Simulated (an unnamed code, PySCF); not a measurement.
Atomisation energy: 8 cases among radicals of organics with oxygen, in kcal/mol, species as SMILES. Conventions: valence correlation only; open shells spin-unrestricted; LANL2DZ all-electron up to Ne; spin-orbit terms left out; 6-31G* and kin with 6d, 5d where marked; atomisation electronic, to ground-state atoms; no dispersion term unless named; non-relativistic. Basis-set limits of correlation are two-point, X^-3; Hartree-Fock from the larger set. [CCSD(T)-MP2]/basis is that difference in the basis named. First-principles rows: single points at B3LYP-D3(BJ) geometries (unnamed code).

Coupled cluster (unnamed code) is a level with limits of its own, used here on species with T1 under 0.025 (0.045 for open shells) and stable references: (a) RI-MP2/CBS(cc-pVTZ,cc-pVQZ)+[CCSD(T)-MP2]/cc-pVTZ; (b) CCSD(T)/CBS(cc-pVTZ,cc-pVQZ).

| species | atoms | coupled cluster | difference of BP86/def2-SVP (PySCF) | difference of PBE/LANL2DZ (unnamed code) | difference of B3LYP/6-31G* (unnamed code) | difference of PBE0/def2-TZVPD (unnamed code) | difference of B2PLYP-D3(BJ)/def2-TZVPD (unnamed code + dftd3) |
|---|---|---|---|---|---|---|---|
| [C]#CO | 4 | 363.4 (b) | 29.8 | -11.8 | -3.2 | 7.6 | 0.1 |
| [C]1=CO1 | 4 | 365.1 (b) | 32.5 | -13.0 | 2.1 | 8.3 | 0.9 |
| [CH2]C(OC)OC | 15 | 1375.0 (a) | 52.9 | -19.4 | -4.2 | 1.5 | -13.5 |
| [CH2][C@H](O)CCC | 17 | 1587.6 (a) | 49.6 | -9.1 | -10.8 | 3.6 | -15.8 |
| C[C](C)CCO | 17 | 1589.9 (a) | 51.3 | -8.1 | -9.4 | 5.4 | -14.8 |
| [CH2]C(C)CCO | 17 | 1584.6 (a) | 47.8 | -10.9 | -12.4 | 3.3 | -15.9 |
| CCC[C@H](C)[O] | 17 | 1583.1 (a) | 54.6 | 0.2 | -0.8 | 7.0 | -13.8 |
| O[C@@H](C)[CH]CC | 17 | 1588.7 (a) | 50.3 | -8.7 | -10.0 | 4.5 | -15.3 |

```tsv
level	cases	mean signed difference	mean absolute difference	median absolute difference	largest absolute difference
BP86/def2-SVP (PySCF)	8	46.10	46.10	49.95	54.6
PBE/LANL2DZ (unnamed code)	8	-10.10	10.15	10.00	19.4
B3LYP/6-31G* (unnamed code)	8	-6.09	6.61	6.80	12.4
PBE0/def2-TZVPD (unnamed code)	8	5.15	5.15	4.95	8.3
B2PLYP-D3(BJ)/def2-TZVPD (unnamed code + dftd3)	8	-11.01	11.26	14.30	15.9
```

BP86/def2-SVP lies above in 8 of 8 cases and within 2 kcal/mol in 0; mean signed difference 46.10 kcal/mol, mean absolute 46.10 kcal/mol (38.40 over the 3 cases of up to 15 atoms, 50.72 over the larger). These figures hold for the species listed.

How the rows were picked: cases drawn at random among the computed members of the class with clean coupled-cluster diagnostics. The batch they came from held 43 cases of this property in the class: 0 with a tabulated value, 32 with clean coupled cluster alone, 11 with neither, which enter no statistics. The levels are drawn from those run on every case listed, the commonest habits more often. No case is left out for the size of its miss. Left out are saddle points of the reference geometry, anions that the best level run finds unbound, excited spin states, species near biochemistry, 298 K rows of species without real B3LYP wavenumbers, cases with under five habitual levels, runs that failed or that the program found above a lower state of the same kind, table entries that another table contradicts, and a share of species set aside by lot.
